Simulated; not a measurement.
Abstraction of H: SnH2(CH3)(SiH3) + C2H3Sn → SnH(CH3)(SiH3) + C2H4Sn

Species: SnH2(CH3)(SiH3), singlet; C2H3Sn `C#[C][SnH2]`, doublet; SnH(CH3)(SiH3), doublet; C2H4Sn `C#[C][SnH3]`, singlet. A radical takes H: the energy is the difference in strength between two Sn–H bonds in different surroundings.

Shapes, held fixed at every level: PBE0-D4/def2-TZVP. Programs: an electronic-structure code. The zero-point and thermal change to 298 K, harmonic and unscaled (PBE0-D4/def2-TZVP), is +1.1 kJ/mol.

Question: Estimate ΔH(298 K) of this reaction.

Answer: The highest level, CCSD(T)/def2-TZVPP, gives ΔH(298 K) = -5.8 kJ/mol; the levels span -11.9 to -2.9. The column of differences is taken from that level and isn't an error. No measured value is set beside it here. Open shells run unrestricted. For atoms past krypton def2 sets carry core potentials with scalar relativity. Outer-core shells of Sn are correlated in most correlated rows, in sets that cover them unevenly. Core time is wall time times threads, on shared x86 and Arm servers, and rough.

| level | kind | ΔH(298 K) (kJ/mol) | less CCSD(T)/def2-TZVPP | core time (sum over the molecules) |
| --- | --- | --- | --- | --- |
| MP2/def2-TZVPP | perturbation theory | -11.9 | -6.1 | – |
| HF/def2-SVP | Hartree–Fock | -5.3 | +0.5 | – |
| SPW92/def2-TZVPP | LDA | -2.9 | +2.9 | 18 s |
| B3LYP-D4/def2-TZVPP | global hybrid | -4.2 | +1.6 | 59 s |
| BHLYP-D4/def2-TZVPP | global hybrid | -5.1 | +0.7 | 50 s |
| PBE0-D4/def2-TZVPP | global hybrid | -4.4 | +1.4 | 47 s |
| CCSD(T)/def2-SVP | coupled cluster or CI | -5.6 | +0.2 | 82 s |
| CCSD(T)/def2-TZVPP | coupled cluster or CI | -5.8 | 0.0 | 37 min |

Timing: 28 timed runs behind this (inputs of 6 to 11 atoms) took 0.8 s to 6 min of wall time each (median 4.4 s), on 2 to 4 threads (processor not recorded), plus one NVIDIA H100 GPU for one of the runs. Of these: PBE0-D4/def2-TZVPP single point (4 runs), 1.6 to 6.5 s each on 2 to 4 threads; CCSD(T)/def2-TZVPP single point (4 runs), 7 s to 6 min each on 2 to 4 threads, plus one NVIDIA H100 GPU for one of the runs. Each time covers all that its run computed. Some GPUs were shared with other jobs. The program was a development build.
